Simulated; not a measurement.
Harmonic frequencies (cm⁻¹) at PBE0-D4/def2-TZVP from the program: 187, 204, 248, 373, 603, 888, 938, 1040, 1081, 1095, 1281, 1330, 1404, 1482, 1758, 3062, 3110, 3159.

Each molecule was computed in one conformer, which needn't be the lowest.

Problem. Which molecule is it?
A. `NB1CO1`
B. `N=C(F)CCl`
C. `FC/N=C/Cl`
D. `FC1BN1`

Solution. C.

Wall-clock times of runs on species here: PBE0-D4/def2-TZVP vibrational analysis (4 runs), 60 s to 2.4 min each. They ran on 2 threads of Arm Neoverse V1. Shared hosts; development build.
